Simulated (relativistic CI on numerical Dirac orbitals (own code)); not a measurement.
**Inner-shell lines of Nd⁴⁶⁺**

These numbers are calculated, not measured: Dirac-Coulomb-Breit CI, orbitals from a KLI potential per configuration, model QED, unscaled Slater integrals (own radial code, finite nucleus).

CI space (outside the closed core 1s2 2p6): 2s2.3s2.3p2, 2s.3s2.3p3, 2s.3s2.3p2.4p, 2s.3s.3p3.4p, 2s2.3s.3p3, 2s.3s.3p4. Levels of other configurations are missing.

The table holds the strongest lines. The upper levels have an inner-shell vacancy. Auger decay, open to those above the ionisation limit, is not computed, and radiative decays to configurations outside the model are missing too. Absolute energies can be off by a few tenths of a per cent, so close lines can change order. LS names give the leading component, which can be well under half, for lower levels too. Brackets number the levels in order of energy.

```tsv
λ (Å)	Upper	Lower	A (s⁻¹)	gA (s⁻¹)
2.00593	2s.3s2.3p3 5S°_2 [18]	2s2.3s2.3p2 3P_2 [5]	5.57e+13	2.78e+14
2.00406	2s.3s.3p4 3D_3 [34]	2s2.3s.3p3 3P°_2 [14]	1.16e+14	8.12e+14
2.00379	2s.3s2.3p3 3P°_2 [16]	2s2.3s2.3p2 1D_2 [3]	9.02e+13	4.51e+14
2.00379	2s.3s2.3p3 3S°_1 [19]	2s2.3s2.3p2 3P_2 [5]	1.37e+14	4.11e+14
2.00252	2s.3s.3p4 3P_2 [25]	2s2.3s.3p3 3D°_3 [9]	1.40e+14	6.99e+14
2.00247	2s.3s2.3p3 3D°_3 [20]	2s2.3s2.3p2 3P_2 [5]	1.27e+14	8.87e+14
2.00204	2s.3s2.3p3 1P°_1 [17]	2s2.3s2.3p2 1D_2 [3]	1.74e+14	5.21e+14
2.00127	2s.3s2.3p3 3P°_2 [16]	2s2.3s2.3p2 3P_1 [2]	9.46e+13	4.73e+14
2.00085	2s.3s2.3p3 1D°_2 [21]	2s2.3s2.3p2 3P_2 [5]	8.16e+13	4.08e+14
1.96449	2s.3s.3p4 5P_3 [24]	2s2.3s.3p3 3P°_2 [4]	7.89e+13	5.52e+14
1.96102	2s.3s.3p4 3D_1 [28]	2s2.3s.3p3 3D°_1 [6]	3.13e+14	9.40e+14
1.96101	2s.3s2.3p3 3D°_3 [20]	2s2.3s2.3p2 1D_2 [3]	6.11e+13	4.28e+14
1.96078	2s.3s.3p4 1P_1 [37]	2s2.3s.3p3 1D°_2 [12]	2.66e+14	7.97e+14
1.96015	2s.3s2.3p3 1P°_1 [17]	2s2.3s2.3p2 3P_0 [1]	2.14e+14	6.43e+14
1.95985	2s.3s2.3p3 3S°_1 [19]	2s2.3s2.3p2 3P_1 [2]	2.63e+14	7.90e+14
1.95945	2s.3s2.3p3 1D°_2 [21]	2s2.3s2.3p2 1D_2 [3]	2.78e+14	1.39e+15
1.95934	2s.3s.3p4 3P_2 [25]	2s2.3s.3p3 3P°_2 [4]	2.60e+14	1.30e+15
1.95931	2s.3s.3p4 3D_3 [34]	2s2.3s.3p3 3D°_3 [9]	1.69e+14	1.18e+15
1.95892	2s.3s.3p4 5P_2 [32]	2s2.3s.3p3 3D°_2 [8]	1.70e+14	8.50e+14
1.95814	2s.3s2.3p3 3P°_2 [27]	2s2.3s2.3p2 3P_2 [5]	1.77e+14	8.83e+14
1.95677	2s.3s2.3p3 1P°_1 [29]	2s2.3s2.3p2 3P_2 [5]	2.64e+14	7.93e+14
1.95627	2s.3s2.3p3 3P°_1 [23]	2s2.3s2.3p2 1D_2 [3]	1.40e+14	4.20e+14
1.95599	2s.3s.3p4 3S_1 [40]	2s2.3s.3p3 3P°_2 [14]	2.68e+14	8.04e+14
1.95521	2s.3s.3p4 3D_2 [35]	2s2.3s.3p3 3D°_3 [9]	2.03e+14	1.02e+15
1.95451	2s.3s.3p4 3S_1 [26]	2s2.3s.3p3 3P°_2 [4]	1.49e+14	4.46e+14
1.55118	2s.3s.3p3.4p 5P_3 [69]	2s2.3s.3p3 3P°_2 [4]	4.30e+13	3.01e+14
1.54812	2s.3s2.3p2.4p 3D°_3 [50]	2s2.3s2.3p2 1D_2 [3]	4.72e+13	3.30e+14
1.5463	2s.3s2.3p2.4p 3D°_3 [75]	2s2.3s2.3p2 3P_2 [5]	4.93e+13	3.45e+14
1.53978	2s.3s.3p3.4p 5P_3 [82]	2s2.3s.3p3 3P°_2 [4]	5.60e+13	3.92e+14
1.53716	2s.3s2.3p2.4p 3D°_1 [45]	2s2.3s2.3p2 3P_0 [1]	9.24e+13	2.77e+14
1.53701	2s.3s2.3p2.4p 3D°_2 [56]	2s2.3s2.3p2 3P_1 [2]	7.73e+13	3.86e+14
1.53691	2s.3s2.3p2.4p 1F°_3 [62]	2s2.3s2.3p2 1D_2 [3]	8.98e+13	6.29e+14
1.5364	2s.3s2.3p2.4p 3P°_2 [95]	2s2.3s2.3p2 3P_2 [5]	7.23e+13	3.61e+14
1.53617	2s.3s2.3p2.4p 3D°_3 [97]	2s2.3s2.3p2 3P_2 [5]	6.50e+13	4.55e+14
1.53564	2s.3s2.3p2.4p 1D°_2 [65]	2s2.3s2.3p2 1D_2 [3]	5.83e+13	2.91e+14
```

Timing: the run behind this took 0.39 s (wall time) on one thread (processor not recorded).
